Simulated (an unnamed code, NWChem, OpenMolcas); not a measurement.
**Strength of the C–Ge bond: C2H2FGe → GeHF + C2H**

Species: C2H2FGe `C#[C][GeH][F]`, doublet; GeHF `[F][GeH]`, singlet; C2H `[C]#C`, doublet. 

Shapes, held fixed at every level: PBE0-D4/def2-TZVP. Programs: unnamed code, NWChem 7.3.0, OpenMolcas 26.06. A level may come from different programs for different species; with the same settings they agree closely. Electronic energies: no zero-point or thermal term.

```json
{"level": "HF/STO-3G", "kind": "Hartree–Fock", "ΔE (kJ/mol)": "+392.2"}
{"level": "HF/3-21G", "kind": "Hartree–Fock", "ΔE (kJ/mol)": "+335.0"}
{"level": "HF/def2-SVP", "kind": "Hartree–Fock", "ΔE (kJ/mol)": "+279.0"}
{"level": "B3LYP/6-31G* (spherical functions)", "kind": "global hybrid", "ΔE (kJ/mol)": "+329.5"}
{"level": "PBE0/def2-SVP", "kind": "global hybrid", "ΔE (kJ/mol)": "+352.1"}
```

PBE0/def2-SVP gives ΔE = +352.1 kJ/mol; the levels span +279.0 to +392.2. A fragment pairs its electrons up again, so this isn't a typical strength of such a bond. The median of the levels is +335.0. No measured value is set beside it here. Spin contamination: C2H2FGe (⟨S²⟩ up to 0.98), C2H (⟨S²⟩ up to 1.27). Open shells run unrestricted. Relativity is left out for Ge. Rows in sets without polarisation functions are far from converged.
